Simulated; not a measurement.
The numbers below are computed, except where a source is named.
Task: Coulomb parameter of the 4d shell of neutral palladium in the model configuration [Kr] 4d9 5s1, as a second difference U = [E(n + 0.5) + E(n - 0.5) - 2 E(n)] / (0.5)^2 with all orbitals relaxed. "Bare": the charge of the atom changes with n. "Screened": the 5s shell takes up the change at fixed total charge, which measures U(4d,4d) + U(5s,5s) - 2 U(4d,5s). Level of theory: Dirac Kohn-Sham, LDA (Slater exchange, Perdew-Wang correlation), spin-unpolarised, spherical densities, point nucleus; open shells are shared between the two j in proportion to 2j + 1 (a radial shooting solver on a logarithmic mesh with Libxc functionals). Estimate both.

Result: U(bare) = 10.053 eV, U(screened by 5s) = 1.733 eV. The step up makes a negative ion, whose loosely bound charge lowers the bare value.

Run times: 5 timed runs behind this needed 0.26 to 0.3 s of wall time each (median 0.29 s), on one thread (processor not recorded).
